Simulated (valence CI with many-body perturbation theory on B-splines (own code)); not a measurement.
# E1 line list for Ra⁵⁺

Level of theory: relativistic CI+MBPT: five valence electrons over a frozen Dirac-Fock core [Xe] 4f14 5d10, radial functions for each j: 11 s, 11 p, 10 d, 8 f, 5 g, 2 h, with the one-electron correlation potential Σ1, the two-electron term Σ2, the three-electron term Σ3, Breit, model QED; selected CI, second order for the rest, scaled by the run's own slope (own B-spline code, finite nucleus).

With an open or low-lying f shell, different configurations can be misplaced against each other by up to about 5,000 cm⁻¹. No measured spectrum was set against this ion. As an estimate, levels hold to about 250 cm⁻¹ or 0.2 % of their energy and the worst to 1 %, as in measured heavy ions of charge 2 to 7; those with d or f electrons hold less well. Among the levels kept, up to 2000 cm⁻¹ of a level comes from second order outside the variational space, and about a tenth of that is noise between levels of different J, which matters for small intervals. The list stops below the first excitations out of the core.

Lines 51 to 100 of 596 in falling wavelength, among levels below 44.402 eV, chosen from the strongest by gf and those to the six lowest levels. Wavelengths and rates use the calculated energies, so an error of 400 cm⁻¹ moves a line at 411.5 nm by 1.6 % and its rate by three times that or more. Electric multipoles are in the length gauge, E1 and E2 with the static RPA response of the core. Weak lines are less certain than strong ones. Lines between different terms over intervals too small for the method are left out, as are lines whose strength nearly cancels. Where a level lies close to another of its J and parity, the split of strength between their lines is uncertain. The highest levels of a list are the least certain.

Levels are named by their leading jj configuration (3d3/2^4 stands for four electrons in 3d with j = 3/2), which in mixed levels can hold well under half, so a name can repeat and another be missing. Letters in brackets count levels of one name in rising energy.

| λ vac (nm) | Upper | Lower | A (s⁻¹) | S (a.u.) with core polarisation | S without |
| --- | --- | --- | --- | --- | --- |
| 411.5 | (5f5/2 5f7/2 6s^2 6p1/2) J=7/2 | (5f5/2 6s 6p1/2^2 6p3/2) J=9/2 | 2.28e+06 | 6.28e-01 | 7.18e-01 |
| 404.6 | (6s^2 6p3/2^2 6d3/2) J=5/2 | (5f5/2 6s^2 6p3/2^2) J=7/2 | 9.77e+06 | 1.92e+00 | 2.16e+00 |
| 401.9 | (6s^2 6p3/2^2 6d5/2) J=3/2 | (5f7/2 6s^2 6p3/2^2) J=5/2 | 1.03e+07 | 1.32e+00 | 1.50e+00 |
| 397.7 | (6s^2 6p3/2^2 6d3/2) J=5/2 | (5f5/2 6s^2 6p3/2^2) J=5/2 [a] | 4.44e+06 | 8.27e-01 | 9.27e-01 |
| 394.3 | (5f7/2 6s 6p1/2^2 6p3/2) J=5/2 [b] | (6s^2 6p1/2^2 6f7/2) J=7/2 | 3.33e+06 | 6.05e-01 | 6.09e-01 |
| 383.5 | (6s^2 6p3/2^2 6d3/2) J=3/2 [a] | (5f5/2 6s^2 6p3/2^2) J=5/2 [a] | 8.82e+06 | 9.82e-01 | 1.10e+00 |
| 379.9 | (6s^2 6p3/2^2 6d5/2) J=5/2 [a] | (5f7/2 6s^2 6p3/2^2) J=5/2 | 3.27e+06 | 5.30e-01 | 5.92e-01 |
| 376.2 | (6s^2 6p1/2 6p3/2 6d3/2) J=5/2 [b] | (5f7/2 6s^2 6p1/2 6p3/2) J=7/2 [a] | 1.18e+07 | 1.86e+00 | 2.09e+00 |
| 369.3 | (6s^2 6p3/2^2 6d5/2) J=5/2 [b] | (5f7/2 6s^2 6p3/2^2) J=7/2 [b] | 9.64e+06 | 1.44e+00 | 1.62e+00 |
| 365.2 | (6s^2 6p1/2^2 8p1/2) J=1/2 | (6s^2 6p1/2^2 7d3/2) J=3/2 | 3.07e+08 | 1.48e+01 | 1.48e+01 |
| 351.3 | (6s^2 6p1/2^2 6d5/2) J=5/2 | (5f5/2 6s^2 6p1/2^2) J=5/2 | 9.88e+05 | 1.27e-01 | 1.41e-01 |
| 349.2 | (6s^2 6p1/2^2 8p3/2) J=3/2 | (6s^2 6p1/2^2 8s) J=1/2 | 3.03e+08 | 2.54e+01 | 2.58e+01 |
| 347.1 | (6s^2 6p1/2 6p3/2 6d5/2) J=7/2 [b] | (5f7/2 6s^2 6p1/2 6p3/2) J=7/2 [b] | 2.92e+06 | 4.83e-01 | 5.34e-01 |
| 339.0 | (6s^2 6p3/2^2 7p1/2) J=3/2 | (6s^2 6p1/2^2 8s) J=1/2 | 5.30e+07 | 4.08e+00 | 4.13e+00 |
| 331.2 | (6s^2 6p1/2 6p3/2 6d5/2) J=5/2 [c] | (5f5/2 6s^2 6p1/2 6p3/2) J=7/2 [b] | 5.24e+06 | 5.64e-01 | 6.31e-01 |
| 318.8 | (6s^2 6p1/2 6p3/2 7p1/2) J=3/2 [a] | (6s^2 6p1/2 6p3/2 6d5/2) J=1/2 | 8.45e+06 | 5.41e-01 | 5.68e-01 |
| 312.3 | (6s^2 6p1/2^2 8p3/2) J=3/2 | (6s^2 6p1/2^2 7d5/2) J=5/2 | 2.70e+08 | 1.63e+01 | 1.62e+01 |
| 304.1 | (6s^2 6p3/2^2 7p1/2) J=3/2 | (6s^2 6p1/2^2 7d5/2) J=5/2 | 4.66e+07 | 2.59e+00 | 2.57e+00 |
| 296.8 | (6s^2 6p1/2^2 8p3/2) J=3/2 | (5f7/2 6s 6p1/2^2 6p3/2) J=5/2 [a] | 6.90e+07 | 3.56e+00 | 3.55e+00 |
| 292.9 | (6s^2 6p3/2^2 6d5/2) J=5/2 [b] | (5f7/2 6s^2 6p3/2^2) J=7/2 [a] | 1.44e+07 | 1.07e+00 | 1.18e+00 |
| 290.2 | (5g7/2 6s^2 6p1/2^2) J=7/2 | (6s^2 6p1/2^2 6f7/2) J=7/2 | 8.97e+06 | 8.66e-01 | 8.78e-01 |
| 289.4 | (6s^2 6p3/2^2 7p1/2) J=3/2 | (5f7/2 6s 6p1/2^2 6p3/2) J=5/2 [a] | 1.24e+07 | 5.92e-01 | 5.93e-01 |
| 285.6 | (5g7/2 6s^2 6p1/2^2) J=7/2 | (6s^2 6p1/2^2 6f5/2) J=5/2 | 1.72e+08 | 1.59e+01 | 1.61e+01 |
| 283.5 | (5f7/2 6s 6p1/2 6p3/2^2) J=9/2 | (6s^2 6p1/2^2 6f7/2) J=7/2 | 7.05e+07 | 7.92e+00 | 8.05e+00 |
| 282.7 | (5g9/2 6s^2 6p1/2^2) J=9/2 | (6s^2 6p1/2^2 6f7/2) J=7/2 | 3.15e+08 | 3.52e+01 | 3.57e+01 |
| 275.2 | (6s^2 6p1/2^2 8p3/2) J=3/2 | (6s^2 6p1/2^2 7d3/2) J=3/2 | 4.34e+07 | 1.78e+00 | 1.77e+00 |
| 266.9 | (6s^2 6p1/2 6p3/2 7p1/2) J=5/2 | (6s^2 6p1/2 6p3/2 7s) J=3/2 [b] | 8.64e+07 | 4.86e+00 | 5.14e+00 |
| 265.9 | (6s^2 6p1/2 6p3/2 6d5/2) J=5/2 [c] | (5f7/2 6s^2 6p1/2 6p3/2) J=7/2 [b] | 1.01e+07 | 5.64e-01 | 6.09e-01 |
| 264.7 | (5g7/2 6s^2 6p1/2^2) J=7/2 | (6s^2 6p1/2 6p3/2 7p3/2) J=5/2 [b] | 1.92e+08 | 1.40e+01 | 1.43e+01 |
| 263.7 | (6s^2 6p1/2 6p3/2 7p1/2) J=3/2 [a] | (6s^2 6p1/2 6p3/2 7s) J=5/2 | 1.81e+07 | 6.55e-01 | 6.96e-01 |
| 262.5 | (6s 6p1/2^2 6p3/2^2) J=3/2 | (5f5/2 6s^2 6p1/2^2) J=5/2 | 2.76e+06 | 9.87e-02 | 1.03e-01 |
| 259.3 | (6s^2 6p1/2 6p3/2 7p1/2) J=1/2 | (6s^2 6p1/2 6p3/2 7s) J=1/2 | 5.21e+07 | 8.97e-01 | 9.31e-01 |
| 253.1 | (6s^2 6p3/2^2 7p1/2) J=5/2 | (6s^2 6p3/2^2 7s) J=3/2 | 1.10e+08 | 5.29e+00 | 5.58e+00 |
| 251.8 | (6s^2 6p3/2^2 7p1/2) J=3/2 | (6s^2 6p3/2^2 7s) J=3/2 | 4.27e+07 | 1.35e+00 | 1.42e+00 |
| 246.5 | (6s^2 6p1/2 6p3/2 7p1/2) J=5/2 | (6s 6p1/2 6p3/2^3) J=3/2 [b] | 2.66e+07 | 1.18e+00 | 1.24e+00 |
| 246.2 | (5f5/2 5f7/2 6s^2 6p1/2) J=5/2 [b] | (6s^2 6p3/2^2 7s) J=3/2 | 1.86e+07 | 8.21e-01 | 8.66e-01 |
| 245.9 | (6s^2 6p1/2 6p3/2 7p1/2) J=3/2 [a] | (6s^2 6p1/2 6p3/2 7s) J=1/2 | 9.18e+07 | 2.69e+00 | 2.84e+00 |
| 241.7 | (5f7/2 6s 6p1/2 6p3/2^2) J=9/2 | (6s^2 6p1/2 6p3/2 7p3/2) J=7/2 | 2.79e+07 | 1.94e+00 | 1.99e+00 |
| 241.1 | (5g9/2 6s^2 6p1/2^2) J=9/2 | (6s^2 6p1/2 6p3/2 7p3/2) J=7/2 | 1.25e+08 | 8.62e+00 | 8.79e+00 |
| 240.7 | (6s^2 6p1/2^2 7p1/2) J=1/2 | (6s^2 6p1/2^2 7s) J=1/2 | 3.49e+08 | 4.80e+00 | 5.07e+00 |
| 236.1 | (6s^2 6p1/2 6p3/2 7p1/2) J=3/2 [b] | (6s^2 6p1/2 6p3/2 7s) J=3/2 [b] | 9.34e+07 | 2.43e+00 | 2.55e+00 |
| 235.4 | (6s^2 6p1/2 6p3/2 7p1/2) J=5/2 | (6s^2 6p1/2 6p3/2 7s) J=5/2 | 1.99e+08 | 7.70e+00 | 8.09e+00 |
| 234.9 | (6s^2 6p1/2 6p3/2 7p1/2) J=1/2 | (6s^2 6p1/2 6p3/2 7s) J=3/2 [a] | 2.57e+08 | 3.29e+00 | 3.48e+00 |
| 233.2 | (6s^2 6p1/2 6p3/2 6d5/2) J=1/2 | (5f7/2 6s^2 6p1/2 6p3/2) J=3/2 | 3.31e+07 | 4.14e-01 | 4.44e-01 |
| 226.6 | (6s^2 6p1/2^2 8p3/2) J=3/2 | (6s^2 6p3/2^2 7s) J=5/2 | 2.74e+07 | 6.30e-01 | 6.73e-01 |
| 225.9 | (6s^2 6p3/2^2 7p1/2) J=5/2 | (5f5/2 6s 6p1/2^2 6p3/2) J=5/2 [a] | 2.65e+07 | 9.06e-01 | 9.67e-01 |
| 224.9 | (6s^2 6p3/2^2 7p1/2) J=3/2 | (5f5/2 6s 6p1/2^2 6p3/2) J=5/2 [a] | 2.04e+07 | 4.57e-01 | 4.87e-01 |
| 223.8 | (6s^2 6p1/2 6p3/2 7p1/2) J=3/2 [a] | (6s^2 6p1/2 6p3/2 7s) J=3/2 [a] | 2.55e+08 | 5.63e+00 | 5.93e+00 |
| 223.2 | (6s^2 6p3/2^2 7p1/2) J=5/2 | (6s^2 6p3/2^2 7s) J=5/2 | 1.38e+08 | 4.56e+00 | 4.78e+00 |
| 222.2 | (6s^2 6p3/2^2 7p1/2) J=3/2 | (6s^2 6p3/2^2 7s) J=5/2 | 2.05e+08 | 4.44e+00 | 4.70e+00 |

The calculation behind this needed 15 min (wall time) on one thread of Intel Xeon at 2.3 GHz. The host was shared, so the time is rough.
